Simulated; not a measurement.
Results of a calculation; reference values are marked as such.
All-electron atom: neutral copernicium in [Rn] 5f14 6d10 7s1 6f1 (a chosen configuration; the ground configuration is not known). Level of theory: scalar-relativistic Kohn-Sham, PBEsol, spin-polarised, spherical densities, finite nucleus; open shells are filled with parallel spins first (spin-orbit coupling, left out, can overturn this in heavy ions); Fermi nuclear charge, rms radius 6.07 fm (estimated from 0.836 A^(1/3) + 0.57 fm) (a radial shooting solver on a logarithmic mesh with Libxc functionals).

Normalised radial functions P(r) = r R(r), r in bohr:

```
   r/bohr * 6p up, o 7p up (the largest magnitude, 1.01, reaches the edge; | marks zero, & curves that meet)
 0.001122                             &
 0.001635                             &
 0.002362                             o*
 0.003413                             o*
 0.004931                             o *
 0.007124                             |o *
  0.01038                             |o  *
  0.01499                             | o   *
  0.02166                             | o   *
   0.0313                             |o   *
  0.04522                             &
  0.06586                      *    o |
  0.09516                     *     o |
   0.1375                             |o *
   0.1986                             |  o        *
    0.287                             &
    0.418             *          o    |
    0.604                            *o
   0.8727                             |      o                 *
    1.261                             |  o                       *
    1.822                     o       |           *
    2.632             o               |  *
    3.834               o             *
    5.539                      o      *
    8.003                           o *
    11.56                             &
    16.71                             &
    24.33                             &
    35.16                             &
    50.79                             &
```

6p up: eigenvalue -68.846 eV, 4 radial nodes at r = 0.0453, 0.128, 0.287, 0.615 bohr, <r> = 1.17 bohr, 90 % of the charge inside 1.67 bohr. 7p up (empty): eigenvalue -5.736 eV, 5 radial nodes at r = 0.0453, 0.128, 0.285, 0.600, 1.41 bohr, <r> = 3.54 bohr, 90 % of the charge inside 5.25 bohr.

Timing: the calculation behind this took 6 s of wall time on one thread (processor not recorded).
